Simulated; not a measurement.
Results of a calculation; reference values are marked as such.
Species: Rg. Configuration: [Rn] 5f14 6d9 7s1 7p1 (a chosen configuration; the ground configuration is not known). Level of theory: Dirac Kohn-Sham, PBE, spin-unpolarised, spherical densities, finite nucleus; open shells are shared between the two j in proportion to 2j + 1; Fermi nuclear charge, rms radius 6.05 fm (estimated from 0.836 A^(1/3) + 0.57 fm) (a radial shooting solver on a logarithmic mesh with Libxc functionals).

Unscreened Slater integrals over Kohn-Sham orbitals (hartree). Large and small components are both included.

F0(7p3/2,7p3/2): 0.18989
F2(7p3/2,7p3/2): 0.097321
F0(7p3/2,7p1/2): 0.22143
G2(7p3/2,7p1/2): 0.093754
F0(7p3/2,6d5/2): 0.24360
F2(7p3/2,6d5/2): 0.069268
G1(7p3/2,6d5/2): 0.033933
G3(7p3/2,6d5/2): 0.025120
F0(7p3/2,7s1/2): 0.23563
G1(7p3/2,7s1/2): 0.085358
F0(7p1/2,7p1/2): 0.28026
F0(7p1/2,6d5/2): 0.33721
G3(7p1/2,6d5/2): 0.076383
F0(7p1/2,7s1/2): 0.31366
G1(7p1/2,7s1/2): 0.19918
F0(6d5/2,6d5/2): 0.48887
F2(6d5/2,6d5/2): 0.25545
F4(6d5/2,6d5/2): 0.16941
F0(6d5/2,7s1/2): 0.40721
G2(6d5/2,7s1/2): 0.15290
F0(7s1/2,7s1/2): 0.36425

Time and hardware: the calculation behind this took 0.22 s (wall time) on one thread (processor not recorded).
